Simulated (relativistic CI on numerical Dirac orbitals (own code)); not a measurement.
## Level scheme of No17+

Computed by Dirac-Coulomb-Breit CI, KLI orbitals optimised for each configuration, model QED, unscaled Slater integrals (own radial code, finite nucleus).

Configurations in the expansion (outside the closed core [Xe] 4f14 5d10): 5f5 6s2, 5f4 6s2 6p, 5f6 6s, 5f3 6s2 6p 7s, 5f4 6s2 7s, 5f4 6s2 8s, 5f3 6s2 7s2, 5f2 6s2 6p 7s2, 5f2 6s2 7s2 8s. Double excitations out of closed p, d and f shells are left out; levels of such configurations are missing from the list, as are those of other unlisted configurations, and high levels can miss mixing partners.

| No. | Configuration | Term | J | E (cm⁻¹) | % | Next component (%) | jj configuration (%) |
| --- | --- | --- | --- | --- | --- | --- | --- |
| 1 | 5f4 6s2 6p | 6K° | 9/2 | 0.0 | 47 | 35 4I° | 5f5/2^4 6p1/2 (77) |
| 2 | 5f5 6s2 | 6H° | 5/2 | 271.2 | 34 | 32 4G° | 5f5/2^5 (69) |
| 3 | 5f5 6s2 | 6H° | 7/2 | 15660.8 | 40 | 17 4G° | 5f5/2^4 5f7/2 (52) |
| 4 | 5f4 6s2 6p | 4H° | 7/2 | 16453.7 | 30 | 18 6I° | 5f5/2^4 6p1/2 (46) |
| 5 | 5f4 6s2 6p | 6K° | 11/2 | 19866.4 | 51 | 21 4I° | 5f5/2^3 5f7/2 6p1/2 (84) |
| 6 | 5f5 6s2 | 6H° | 5/2 | 20645.6 | 30 | 15 6F° | 5f5/2^4 5f7/2 (59) |
| 7 | 5f5 6s2 | 6F° | 3/2 | 21792.1 | 42 | 25 4F° | 5f5/2^4 5f7/2 (74) |
| 8 | 5f5 6s2 | 6F° | 1/2 | 24688.6 | 58 | 22 4D° | 5f5/2^4 5f7/2 (64) |
| 9 | 5f4 6s2 6p | 4G° | 5/2 | 25402.3 | 16 | 15 4F° | 5f5/2^4 6p1/2 (65) |
| 10 | 5f5 6s2 | 6H° | 9/2 | 26308.1 | 58 | 11 4G° | 5f5/2^4 5f7/2 (43) |
| 11 | 5f4 6s2 6p | 4H° | 9/2 | 26969.0 | 26 | 19 6I° | 5f5/2^3 5f7/2 6p1/2 (74) |
| 12 | 5f5 6s2 | 6F° | 7/2 | 31453.2 | 35 | 15 6H° | 5f5/2^3 5f7/2^2 (40) |
| 13 | 5f4 6s2 6p | 6K° | 13/2 | 32021.6 | 30 | 20 4K° | 5f5/2^3 5f7/2 6p1/2 (64) |
| 14 | 5f4 6s2 6p | 6G° | 3/2 | 32407.5 | 45 | 32 4F° | 5f5/2^3 5f7/2 6p1/2 (73) |
| 15 | 5f5 6s2 | 6H° | 11/2 | 32795.4 | 42 | 17 4I° | 5f5/2^4 5f7/2 (45) |
| 16 | 5f5 6s2 | 4M° | 15/2 | 33815.9 | 18 | 15 2L° | 5f5/2^4 5f7/2 (59) |
| 17 | 5f4 6s2 6p | 4F° | 3/2 | 34794.2 | 31 | 18 2D° | 5f5/2^4 6p1/2 (69) |
| 18 | 5f5 6s2 | 4P° | 5/2 | 36639.7 | 12 | 10 6F° | 5f5/2^3 5f7/2 6p1/2 (47) |
| 19 | 5f5 6s2 | 6H° | 13/2 | 37115.3 | 29 | 24 4I° | 5f5/2^4 5f7/2 (49) |
| 20 | 5f5 6s2 | 6F° | 9/2 | 37814.3 | 30 | 12 4G° | 5f5/2^4 5f7/2 (33) |
| 21 | 5f4 6s2 6p | 6P° | 3/2 | 38417.0 | 26 | 15 4P° | 5f5/2^3 5f7/2 6p1/2 (50) |
| 22 | 5f4 6s2 6p | 4H° | 7/2 | 38993.5 | 26 | 18 4G° | 5f5/2^3 5f7/2 6p1/2 (70) |
| 23 | 5f4 6s2 6p | 6H° | 5/2 | 39438.5 | 30 | 23 4G° | 5f5/2^3 5f7/2 6p1/2 (82) |
| 24 | 5f4 6s2 6p | 4K° | 15/2 | 39988.2 | 15 | 14 4L° | 5f5/2^3 5f7/2 6p1/2 (43) |
| 25 | 5f4 6s2 6p | 4H° | 9/2 | 41056.8 | 19 | 15 5f5 6s2 6H° | 5f5/2^3 5f7/2 6p1/2 (58) |
| 26 | 5f5 6s2 | 6H° | 11/2 | 42770.8 | 17 | 13 4G° | 5f5/2^3 5f7/2 6p1/2 (30) |
| 27 | 5f4 6s2 6p | 2M° | 17/2 | 42829.3 | 22 | 21 2L° | 5f5/2^3 5f7/2 6p1/2 (84) |
| 28 | 5f5 6s2 | 6F° | 5/2 | 46083.5 | 23 | 15 2F° | 5f5/2^3 5f7/2^2 (59) |
| 29 | 5f4 6s2 6p | 4H° | 11/2 | 46346.1 | 15 | 15 6H° | 5f5/2^2 5f7/2^2 6p1/2 (31) |
| 30 | 5f5 6s2 | 4F° | 3/2 | 47960.6 | 49 | 30 6F° | 5f5/2^3 5f7/2^2 (76) |
| 31 | 5f4 6s2 6p | 6G° | 7/2 | 48006.8 | 25 | 19 4G° | 5f5/2^3 5f7/2 6p1/2 (74) |
| 32 | 5f5 6s2 | 4I° | 9/2 | 48947.9 | 27 | 15 2H° | 5f5/2^3 5f7/2^2 (53) |
| 33 | 5f5 6s2 | 6H° | 15/2 | 48952.3 | 27 | 24 4M° | 5f5/2^3 5f7/2^2 (61) |
| 34 | 5f4 6s2 6p | 6F° | 5/2 | 49625.8 | 15 | 15 4F° | 5f5/2^3 5f7/2 6p1/2 (65) |
| 35 | 5f5 6s2 | 4K° | 11/2 | 49991.1 | 33 | 17 6H° | 5f5/2^3 5f7/2^2 (33) |
| 36 | 5f5 6s2 | 2P° | 1/2 | 51522.9 | 35 | 24 6F° | 5f5/2^3 5f7/2^2 (52) |
| 37 | 5f5 6s2 | 6F° | 7/2 | 51939.6 | 14 | 12 4G° | 5f5/2^3 5f7/2 6p1/2 (40) |
| 38 | 5f5 6s2 | 6H° | 13/2 | 51999.4 | 37 | 27 4L° | 5f5/2^3 5f7/2^2 (47) |
| 39 | 5f4 6s2 6p | 4L° | 13/2 | 53423.1 | 38 | 18 2K° | 5f5/2^2 5f7/2^2 6p1/2 (66) |
| 40 | 5f4 6s2 6p | 4I° | 13/2 | 56290.6 | 20 | 19 6H° | 5f5/2^3 5f7/2 6p1/2 (36) |
| 41 | 5f4 6s2 6p | 4D° | 1/2 | 57437.9 | 41 | 31 6F° | 5f5/2^3 5f7/2 6p1/2 (52) |
| 42 | 5f5 6s2 | 4G° | 7/2 | 57450.8 | 16 | 10 5f4 6s2 6p 4H° | 5f5/2^3 5f7/2 6p1/2 (38) |
| 43 | 5f5 6s2 | 4M° | 17/2 | 57723.3 | 54 | 18 4L° | 5f5/2^3 5f7/2^2 (86) |
| 44 | 5f5 6s2 | 6F° | 11/2 | 58892.3 | 34 | 11 5f4 6s2 6p 4K° | 5f5/2^3 5f7/2 6p1/2 (37) |
| 45 | 5f4 6s2 6p | 4I° | 15/2 | 58910.4 | 18 | 16 2K° | 5f5/2^3 5f7/2 6p1/2 (57) |
| 46 | 5f5 6s2 | 6F° | 9/2 | 59652.1 | 16 | 13 5f4 6s2 6p 4F° | 5f5/2^3 5f7/2 6p1/2 (33) |
| 47 | 5f5 6s2 | 4P° | 3/2 | 59826.7 | 16 | 13 6P° | 5f5/2^3 5f7/2 6p1/2 (44) |
| 48 | 5f5 6s2 | 2F° | 5/2 | 59850.1 | 10 | 10 4P° | 5f5/2^3 5f7/2 6p1/2 (32) |
| 49 | 5f4 6s2 6p | 4M° | 15/2 | 60663.0 | 22 | 11 6I° | 5f5/2^2 5f7/2^2 6p1/2 (51) |
| 50 | 5f4 6s2 6p | 6H° | 9/2 | 60870.9 | 12 | 12 6G° | 5f5/2^2 5f7/2^2 6p1/2 (37) |
| 51 | 5f4 6s2 6p | 4D° | 1/2 | 61055.8 | 28 | 23 6F° | 5f5/2^4 6p1/2 (55) |
| 52 | 5f5 6s2 | 2G° | 7/2 | 61285.6 | 30 | 20 4H° | 5f5/2^4 5f7/2 (38) |
| 53 | 5f4 6s2 6p | 6F° | 3/2 | 61314.8 | 23 | 23 4D° | 5f5/2^3 5f7/2 6p1/2 (66) |
| 54 | 5f4 6s2 6p | 2F° | 5/2 | 62265.5 | 13 | 11 4G° | 5f5/2^2 5f7/2^2 6p1/2 (44) |
| 55 | 5f5 6s2 | 4G° | 9/2 | 62925.3 | 15 | 14 4I° | 5f5/2^3 5f7/2^2 (32) |
| 56 | 5f4 6s2 6p | 4F° | 7/2 | 63160.0 | 13 | 12 6F° | 5f5/2^2 5f7/2^2 6p1/2 (47) |
| 57 | 5f4 6s2 6p | 2I° | 11/2 | 63244.3 | 23 | 21 4K° | 5f5/2^2 5f7/2^2 6p1/2 (44) |
| 58 | 5f5 6s2 | 4F° | 5/2 | 63703.7 | 23 | 16 5f4 6s2 6p 4F° | 5f5/2^3 5f7/2 6p1/2 (51) |
| 59 | 5f5 6s2 | 4I° | 9/2 | 64148.3 | 16 | 14 2G° | 5f5/2^2 5f7/2^2 6p1/2 (40) |
| 60 | 5f5 6s2 | 2D° | 3/2 | 64736.9 | 13 | 12 2P° | 5f5/2^4 5f7/2 (33) |
| 61 | 5f4 6s2 6p | 4N° | 17/2 | 64782.7 | 28 | 20 4K° | 5f5/2^2 5f7/2^2 6p1/2 (68) |
| 62 | 5f5 6s2 | 4M° | 19/2 | 66271.5 | 48 | 21 2N° | 5f5/2^3 5f7/2^2 (76) |
| 63 | 5f5 6s2 | 4L° | 15/2 | 66432.3 | 41 | 21 4K° | 5f5/2^3 5f7/2^2 (76) |
| 64 | 5f5 6s2 | 4H° | 11/2 | 66878.8 | 20 | 17 4K° | 5f5/2^3 5f7/2^2 (63) |
| 65 | 5f5 6s2 | 4K° | 13/2 | 66909.7 | 30 | 15 5f4 6s2 6p 2K° | 5f5/2^3 5f7/2^2 (46) |
| 66 | 5f4 6s2 6p | 4H° | 7/2 | 67480.3 | 18 | 16 6H° | 5f5/2^2 5f7/2^2 6p1/2 (69) |
| 67 | 5f5 6s2 | 4G° | 5/2 | 67712.0 | 21 | 11 5f4 6s2 6p 4F° | 5f5/2^2 5f7/2^2 6p1/2 (32) |
| 68 | 5f5 6s2 | 4I° | 13/2 | 67949.7 | 21 | 18 4H° | 5f5/2^3 5f7/2^2 (65) |
| 69 | 5f4 6s2 6p | 4D° | 3/2 | 68238.5 | 16 | 13 2P° | 5f5/2^2 5f7/2^2 6p1/2 (58) |
| 70 | 5f4 6s2 6p | 4P° | 1/2 | 68336.7 | 28 | 27 6F° | 5f5/2^3 5f7/2 6p1/2 (78) |

Energies count from the lowest computed level; ° marks odd parity. Filled j subshells are mostly left out of the jj labels.

The mean weight of the leading LS term, summed over parents, in these 70 levels is 28 %, and that of the leading jj configuration (from the same eigenvectors) 55 %, so jj coupling describes them better and the LS labels are nominal.

At this charge transitions that keep the count of f electrons are usually good to a few per cent. Terms inside the open d or f shell come out 10 to 20 % too wide with unscaled integrals. Levels that differ in their count of f electrons can be misplaced by several ten thousand cm⁻¹, since the correlation energy of f electrons is missing or only estimated; rates across such gaps can be off by orders of magnitude. The computed lowest level isn't the tabulated ground level, which NIST ASD gives as 5f5 °; for such ions that label comes from theory and may be the wrong one.

LS names give the leading component of a level, which can be under half, so a name can repeat, a term be missing and a line seem to break the LS rules.

The calculation behind this took 2.4 s of wall time on one thread of Arm Neoverse N1. The host was shared, so the time is rough.
